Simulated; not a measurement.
`N[SiH2]CCF` → `CCF` + `N[SiH]`  (silylene formation by 1,1-elimination)

Isolated molecules relaxed with PBE0-D4/def2-TZVP; ΔE leaves out vibrations. CCSD(T)/CBS adds triple-zeta CCSD(T) − MP2 to the extrapolated MP2 energy (def2 sets, frozen cores). This one scheme is used for every species. DFT in def2-TZVPP. B3LYP here is the variant with VWN-RPA as its local correlation; programs differ in this. One conformer a species, not always the lowest.

`N[SiH2]CCF`:

Z-matrix (Å, degrees):
```
Si
C 1 1.877
N 1 1.719 2 108.7
H 1 1.496 2 107.6 3 125.4
H 1 1.488 2 111.5 3 -117.2
C 2 1.504 1 114.1 3 -178.0
H 2 1.094 1 108.1 3 59.0
H 2 1.097 1 107.9 3 -56.5
H 3 1.007 1 120.3 2 59.6
H 3 1.007 1 119.2 2 -157.7
F 6 1.389 2 110.7 1 178.4
H 6 1.095 2 111.7 1 59.2
H 6 1.095 2 111.6 1 -62.5
```

`CCF`:

```xyz
8

C    -0.645    0.319    0.274
C     0.580   -0.367   -0.265
F     1.625    0.538   -0.368
H    -1.467   -0.397    0.353
H    -0.958    1.129   -0.387
H    -0.452    0.733    1.265
H     0.404   -0.778   -1.264
H     0.911   -1.176    0.393
```

`N[SiH]`:

Cartesian coordinates in Å:
```
N 0.562 0.029 0.034
Si -0.868 -0.853 0.337
H 0.622 0.937 -0.399
H 1.470 -0.332 0.285
H -1.786 0.219 -0.258
```

CCSD(T)/CBS gives +149.2 kJ/mol.

Problem. Another level gave +138.8 kJ/mol. Which?
A. B3LYP/def2-TZVPP
B. B3LYP-D4/def2-TZVPP
C. ωB97M-V/def2-TZVPP
D. PBE/def2-TZVPP

Solution. B. B3LYP-D4 138.8, ωB97M-V 143.4, PBE 132.6, B3LYP 124.6 kJ/mol.

Largest T1 diagnostic among the species: 0.015.

From PBE to PBE0 (25 % exact exchange), in def2-TZVPP and without D4, ΔE moves by +14.9 kJ/mol. The D4 term adds +14.3 kJ/mol with B3LYP and +7.9 kJ/mol with PBE0; it sums over pairs of atoms, weighted by their polarisabilities, and B3LYP, whose exchange is more repulsive, gets the larger term. In def2-TZVPP, CCSD(T) changes the Hartree–Fock value by +7.2 kJ/mol (the triples alone add +1.4 kJ/mol) and MP2 changes it by +23.3 kJ/mol.

CCSD(T)/CBS has its own doubt, a few kJ/mol and more with outer-core shells, so smaller differences from it don't rank the levels.

Wall-clock times of runs on species here (5 to 13 atoms): PBE0-D4/def2-TZVPP single point (3 runs), 0.96 to 3.5 s each on 2 to 4 threads; B3LYP-D4/def2-TZVPP single point (3 runs), 1 to 6 s each on 2 to 4 threads; B97M-V/def2-TZVPP single point (2 runs), 2.2 to 5.5 s each on 2 threads; CCSD(T)/def2-TZVPP single point (3 runs), 4.5 s to 4.6 min each on 2 to 4 threads; PBE0-D4/def2-TZVP relaxation (3 runs), 7 to 34 s each on 2 to 4 threads; PBE0-D4/def2-TZVP vibrational analysis (2 runs), 22 to 30 s each on 2 threads. They ran on AMD EPYC 7R13 or Arm Neoverse V1 (where recorded). Some hosts were shared, so the times are rough. The program was a development build.
